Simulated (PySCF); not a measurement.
# A ladder of Hamiltonians for Sg¹⁰²⁺ (seaborgium, charge +102)

Occupied: 1s1/2, 2s1/2. Hartree-Fock calculated with PySCF 2.14 in an uncontracted even-tempered set (18 s from 39 bohr⁻², ratio 2.3; 16 p from 47 bohr⁻², ratio 2.3), Gaussian nucleus throughout. NR is non-relativistic, sf-X2C the spin-free one-electron X2C Hamiltonian, X2C adds the bare one-electron spin-orbit term, X2C-SNSO screens it by Boettger's factors, DC is four-component Dirac-Coulomb, and the Gaunt and Breit terms are added at first order (total energies over the DC spinors, levels after relaxing the spinors in that mean field). QED terms are absent. Levels marked empty are virtual spinors of this ion.

| Hamiltonian | E (hartree) |
| --- | --- |
| NR | -13876.9584 |
| sf-X2C | -17044.1566 |
| X2C | -17044.1566 |
| X2C-SNSO | -17044.1566 |
| DC | -17060.3361 |
| DC+Gaunt | -17034.8331 |
| DC+Breit | -17035.4689 |

| level (eV) | NR | sf-X2C | X2C | X2C-SNSO | DC | DC+Gaunt | DC+Breit |
| --- | --- | --- | --- | --- | --- | --- | --- |
| 1s1/2 | -149916.1 | -181862.6 | -181862.6 | -181862.6 | -182238.7 | -181633.8 | -181642.1 |
| 2s1/2 | -36646.2 | -46706.2 | -46706.2 | -46706.2 | -46765.1 | -46682.9 | -46691.4 |
| 2p1/2 (empty) | -36040.2 | -39239.2 | -45931.7 | -45742.0 | -45833.3 | -45688.4 | -45703.2 |
| 2p3/2 (empty) | -36040.2 | -39239.2 | -37240.6 | -37273.9 | -37284.7 | -37222.0 | -37237.7 |
| 3s1/2 (empty) | -15972.1 | -19318.8 | -19318.8 | -19318.8 | -19334.8 | -19312.7 | -19316.2 |

Q: How large are the two-electron picture-change error of X2C and the Breit correction in the total energy?

A: X2C-1e lies 16.1795 hartree above Dirac-Coulomb; Gaunt adds 25.5030 and the full Breit term 24.8672 hartree.

```tsv
interval (eV)	X2C	X2C-SNSO	DC	DC+Gaunt	DC+Breit
2p3/2 − 2p1/2	8691	8468	8549	8466	8465
```

Weight of the small component: 1s1/2 0.180, 2s1/2 0.0460, 2p1/2 0.0458, 2p3/2 0.0371, 3s1/2 0.0189.

Koopmans' value for the highest occupied level at DC+Breit: 46691.4 eV, against an ionisation energy of 46600 ± 500 eV (theoretical estimate listed by NIST; NIST Atomic Spectra Database, ionization energies); the former lacks relaxation, correlation, QED and recoil.

The whole ladder took 150 s of wall time on 1 thread of Intel(R) Xeon(R) Platinum 8259CL CPU @ 2.50GHz (shared host), launched as `OMP_NUM_THREADS=1 python relrun2.py TASK.json OUT` (a driver that calls PySCF for each Hamiltonian).
